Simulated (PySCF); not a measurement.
Geometry (Å), atoms numbered from 1 in this order:
```xyz
30

In    0.3153    0.1702    1.6366
C     2.2787    0.7513    2.3486
C    -1.5455   -0.2897    2.6446
N     0.6417   -1.3953    0.0625
C    -0.1721   -2.6023    0.1411
In    0.2504   -0.0099   -1.6604
C     2.1813    0.4781   -2.5186
C    -1.6521   -0.5921   -2.5166
N    -0.1658    1.5314   -0.0835
C    -1.4830    2.1557   -0.0907
H     2.9658    0.8775    1.4976
H     2.6988   -0.0116    3.0212
H     2.2347    1.7022    2.9006
H    -1.4151   -1.1258    3.3477
H    -1.9092    0.5790    3.2135
H    -2.3179   -0.5717    1.9132
H     1.6280   -1.6582    0.0602
H    -1.2406   -2.3365    0.1327
H    -0.0076   -3.2867   -0.7110
H     0.0053   -3.1809    1.0660
H     2.8956    0.7321   -1.7203
H     2.1052    1.3382   -3.2008
H     2.5867   -0.3716   -3.0882
H    -1.5697   -1.5624   -3.0289
H    -2.4115   -0.6853   -1.7254
H    -2.0057    0.1501   -3.2475
H     0.5484    2.2588   -0.1317
H    -1.6736    2.7449   -1.0061
H    -1.6445    2.8270    0.7723
H    -2.2657    1.3829   -0.0419
```

[PySCF: structure optimised with PBE0-D3(BJ)/def2-SVP; GIAO B3LYP/pcSseg-1 (def2-TZVP on In) shieldings; single conformer; no solvent; scalar relativity only through the core potential; rapidly exchanging positions averaged]

Scale: ¹³C (σ = 179.24 ppm), ¹H (σ = 31.38 ppm) vs TMS; ¹⁵N (σ = 263.54 ppm) against NH3 (reference shieldings calculated alike).

| atoms | nucleus | count | δ (ppm) |
| --- | --- | --- | --- |
| C5/C10 | ¹³C | 2 | 35.4 |
| H18/H19/H20/H28/H29/H30 | ¹H | 6 | ? |
| H17/H27 | ¹H | 2 | -0.04 |
| C2/C3/C7/C8 | ¹³C | 4 | ? |
| N4/N9 | ¹⁵N | 2 | 46.2 |
| H11/H12/H13/H14/H15/H16/H21/H22/H23/H24/H25/H26 | ¹H | 12 | -0.20 |

Problem. Estimate the values marked ?.

Solution. 
- C2/C3/C7/C8: -14.3 ppm, carbon bonded to In, 3 H
- H18/H19/H20/H28/H29/H30: 2.57 ppm, hydrogen on a carbon bonded to N

In is described by an effective core potential, so it has no shielding of its own here; spin–orbit effects on the atoms bonded to it, which can be large, are absent, and the values of these neighbours are rough. OH/NH shifts are gas-phase values; hydrogen bonding in solution moves them, usually downfield. Shifts are as computed, not scaled to solution data. Of 1309 compounds with measured shifts, 239 miss one by over three times the rms of a fit or turn the order of signals round; such compounds aren't used in these exercises. Experimental scales use liquid or dissolved standards, which lie at an offset from isolated NH3 (liquid NH3: subtract about 20 ppm).

The B3LYP/pcSseg-1 In:def2-TZVP NMR shielding run behind this (30 atoms in its input) took 62 s (wall time) on 2 threads of Intel Xeon 6975P-C, with a peak memory of 2.6 GiB. The host was shared, so the time is rough.
